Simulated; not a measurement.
Fm96+, configuration [He] 2s2.

Method: scalar-relativistic Kohn-Sham, PBE, spin-polarised, spherical densities, finite nucleus; Fermi nuclear charge, rms radius 5.89 fm (estimated from 0.836 A^(1/3) + 0.57 fm); computed with a radial shooting solver on a logarithmic mesh with Libxc functionals.

Energy parts (hartree):
| part | energy |
|---|---|
| total | -14731.4841 |
| kinetic | 20902.8525 |
| electron-nucleus | -35832.0604 |
| Hartree | 306.3084 |
| exchange-correlation | -108.5846 |

Orbitals (lengths in bohr, moments of r in powers of bohr; <r^-3> diverges for s and p1/2):
| orbital | occ. | eigenvalue (hartree) | <r^-3> |
|---|---|---|---|
| 1s | 2 | -5760.600 | - |
| 2s | 2 | -1466.519 | - |
| 2p | 0 | -1271.954 | 75230 |
| 3s | 0 | -616.4464 | - |
| 3d | 0 | -530.5559 | 2695 |

The highest occupied level is 2s at -39906 eV. For comparison, the ionisation energy in NIST's Atomic Spectra Database is 40000 eV (theoretical). In exact Kohn-Sham theory the highest level is minus the ionisation energy, but local and semilocal functionals leave it too shallow, through self-interaction and a potential that decays too fast; potentials with the right tail come closer. Summed over all electrons, <r^2> = 0.006072 bohr^2, which gives a Langevin (diamagnetic) susceptibility term of -0.00481 x 10^-6 cm^3/mol.

Beside tabulated values, note that scalar-relativistic runs lack spin-orbit coupling.

Timing: the run behind this took 0.06 s (wall time) on one thread (processor not recorded).
